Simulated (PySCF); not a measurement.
**Spin-rotation constants: `O=C1C[C@@H](S)C[C@H]1F`, C5H7FOS**

Geometry (Å), atoms numbered from 1 in this order:
```xyz
15

O    -2.071    1.071    1.414
C    -1.215    0.593    0.730
C     0.110    1.225    0.361
C     0.702    0.324   -0.719
S     2.523    0.386   -0.827
C     0.156   -1.070   -0.406
C    -1.267   -0.797    0.071
F    -1.711   -1.751    0.951
H    -0.013    2.262    0.052
H     0.733    1.224    1.260
H     0.372    0.647   -1.709
H     2.756   -0.069    0.404
H     0.200   -1.738   -1.264
H     0.714   -1.525    0.415
H    -1.992   -0.772   -0.755
```

Level of theory: PySCF 2.14.0, GIAO PBE/pcSseg-1 magnetisability, rotational g tensor and spin-rotation constants, non-relativistic, gas phase. Geometry: GFN2-xTB.

Task: Give the nuclear spin-rotation constants along the inertial axes (H = +C I·J) beside the isotropic shieldings.

Result: Rotational constants 3.3169, 1.0480, 0.8457 GHz. A star marks the isotopologue with that one atom substituted, in its own axes.
| atom | isotope | Caa (kHz) | Cbb (kHz) | Ccc (kHz) | mean (kHz) | σ (ppm) |
| --- | --- | --- | --- | --- | --- | --- |
| F8 | 19F | 1.966 | 0.720 | 0.449 | 1.045 | 366.4 |
| H9 | 1H | -0.347 | 0.017 | -0.077 | -0.136 | 28.8 |
| H10 | 1H | -0.362 | -0.122 | 0.025 | -0.153 | 29.5 |
| H11 | 1H | -0.311 | -0.128 | 0.026 | -0.138 | 29.0 |
| H12 | 1H | -0.386 | -0.137 | 0.019 | -0.168 | 30.2 |
| H13 | 1H | -0.329 | 0.000 | -0.060 | -0.130 | 28.5 |
| H14 | 1H | -0.390 | -0.106 | 0.017 | -0.160 | 29.9 |
| H15 | 1H | -0.335 | -0.097 | 0.045 | -0.129 | 26.6 |
| O1 | 17O* | -3.141 | -0.817 | -0.062 | -1.340 | -339.9 |
| C2 | 13C* | 1.727 | 0.551 | 0.249 | 0.842 | -32.9 |
| C3 | 13C* | 0.573 | 0.243 | 0.176 | 0.331 | 127.6 |
| C4 | 13C* | 0.594 | 0.174 | 0.162 | 0.310 | 143.8 |
| S5 | 33S* | 0.855 | 0.332 | 0.181 | 0.456 | 483.0 |
| C6 | 13C* | 0.549 | 0.223 | 0.179 | 0.317 | 132.5 |
| C7 | 13C* | 0.838 | 0.277 | 0.246 | 0.453 | 83.8 |

For the geometry as given, no vibrational averaging.

Task: How do the rotational constants and the g tensor change when H9, H10, H11, H12, H13, H14, H15 are replaced by deuterium?

Result: Constants 2.8784, 1.0071, 0.8133 GHz; g -0.0302, -0.0187, -0.0130, against -0.0348, -0.0193, -0.0135 before.

Run time: the PySCF run behind this (15 atoms in its input) took 74 s (wall time) on one thread of Arm Neoverse N1, with a peak memory of 0.74 GiB. The host was shared, so the time is rough.
